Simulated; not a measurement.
Reaction (ligand exchange at a B–C bond): `OB(O)CF` + CH₃OH → `COB(O)O` + `CF`

Program: an electronic-structure code. Geometries: PBE0-D4/def2-TZVP. ΔE: electronic, gas phase. CCSD(T)/CBS is the MP2 limit (def2-TZVPP, def2-QZVPP) plus CCSD(T) − MP2 in def2-TZVPP, frozen cores. This one scheme is used for every species. DFT in def2-TZVPP. Each species was taken in one conformer, which may not be the lowest.

```
         level  ΔE (kJ/mol)
     r2SCAN-D4       -145.3
    r2SCANh-D4       -146.4
MP2/def2-QZVPP       -147.4
 MP2/CBS(def2)       -146.4
```

(1) What does CCSD(T)/CBS give? (Estimate.)

Largest T1 diagnostic among the species: 0.012.

## Answers

(1) The calculation gave: -144.4 kJ/mol. The listed levels differ from it by -0.9, -2.0, -3.0, -2.0 kJ/mol.

Leaving LDA and LC-ωPBE aside and taking each functional with its dispersion term where it has one, the values, not all of them listed here, spread over 18.4 kJ/mol, from BHLYP-D4 to revPBE-D4. LDA lies −6.8 kJ/mol from PBE without D4. At CCSD(T), def2-SVP lies −14.4 kJ/mol from the extrapolated value and def2-TZVPP −2.0 kJ/mol. In def2-TZVPP, CCSD(T) changes the Hartree–Fock value by +12.6 kJ/mol (the triples alone add +1.1 kJ/mol) and MP2 changes it by +10.5 kJ/mol.

CCSD(T)/CBS has its own doubt, a few kJ/mol and more with outer-core shells, so smaller differences from it don't rank the levels.

Wall-clock times of runs on species here (5 to 10 atoms): revPBE-D4/def2-TZVPP single point (4 runs), 0.55 to 2.4 s each on 2 to 4 threads; CCSD(T)/def2-QZVPP single point (2 runs), 16 to 87 s each on 2 threads. They ran on Arm Neoverse V1 or Arm Neoverse V2 (where recorded). Some hosts were shared, and the program was a development build.
